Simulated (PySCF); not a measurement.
Atom-mapped SMILES (the numbers label the heavy atoms): `[CH3:1][C:2](=[C:3]=[S:4])[C:5]([F:6])([F:7])[F:8]`. Hydrogens are named by the atom that carries them.

Geometry: GFN2-xTB; GIAO absolute shieldings from PySCF 2.14, gas phase, non-relativistic, averaged over equivalent atoms.

At OPBE/def2-SVP (131 basis functions, 17 s wall time on 1 thread of an Intel Xeon Platinum 8488C, shared host):
```
   atoms  σ (ppm)
      C3    -40.4
      C5     59.5
      C2    125.4
      C1    182.0
      S4    223.9
F6/F7/F8    255.2
   H(C1)    29.91
```

Question: Predict the values at PBE0/pcSseg-1 on the same geometry.

Answer: 
```json
{"atoms": "C3", "σ at PBE0/pcSseg-1": "-78.4", "change": "-38.0"}
{"atoms": "C5", "σ at PBE0/pcSseg-1": "49.0", "change": "-10.5"}
{"atoms": "C2", "σ at PBE0/pcSseg-1": "106.8", "change": "-18.6"}
{"atoms": "C1", "σ at PBE0/pcSseg-1": "174.8", "change": "-7.2"}
{"atoms": "S4", "σ at PBE0/pcSseg-1": "75.5", "change": "-148.4"}
{"atoms": "F6/F7/F8", "σ at PBE0/pcSseg-1": "246.6", "change": "-8.6"}
{"atoms": "H(C1)", "σ at PBE0/pcSseg-1": "29.64", "change": "-0.27"}
```

The largest change is at S4 (thione sulfur). Cost: 158 basis functions, 23 s wall time on 1 thread of an Intel Xeon Platinum 8488C, shared host. The order of the carbon signals is the same at both levels.
